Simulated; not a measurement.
CH5FOSiTe can be A, `C[Si](O)(F)[TeH]`, or B, `O[SiH2]C(F)[TeH]`.

Computed with an electronic-structure code on PBE0-D4/def2-TZVP structures; ΔE is electronic, products minus reactants. CCSD(T)/CBS adds triple-zeta CCSD(T) − MP2 to the extrapolated MP2 energy (def2 sets, frozen cores). Functionals use def2-TZVPP. B3LYP here is the variant with VWN-RPA as its local correlation; programs differ in this. def2 core potentials past Kr. For Te outer-core shells are correlated without core-valence functions, which leaves a few kJ/mol of doubt a bond. Each species was taken in one conformer, which may not be the lowest.

Problem. Which isomer does CCSD(T)/CBS put lower? Give the gap. (An estimate is asked.)

Solution. The calculation gave: A, by 88.1 kcal/mol.

Problem. Give E(B) − E(A) in kcal/mol with MP2/def2-TZVPP, B2PLYP, CCSD/def2-TZVPP, B3LYP-D4, ωB97M-V, PBE0-D4, PBE-D4. (Estimate.)

Solution. The program gave: MP2/def2-TZVPP 90.5, B2PLYP 87.7, CCSD/def2-TZVPP 88.0, B3LYP-D4 85.8, ωB97M-V 87.8, PBE0-D4 87.2, PBE-D4 83.6. None reverses the order clearly.

Largest T1 diagnostic: 0.012.

From PBE to PBE0 (25 % exact exchange), in def2-TZVPP and without D4, E(B) − E(A) moves by +3.5 kcal/mol.

Wall-clock times of runs on species here (10 atoms): PBE-D4/def2-TZVPP single point (2 runs), 1.7 to 1.9 s each; CCSD(T)/def2-TZVPP single point (2 runs), 2.5 to 3.1 min each. They ran on 4 threads of AMD EPYC 9R14 or AMD EPYC 9R45. The hosts were shared, and the program was a development build.
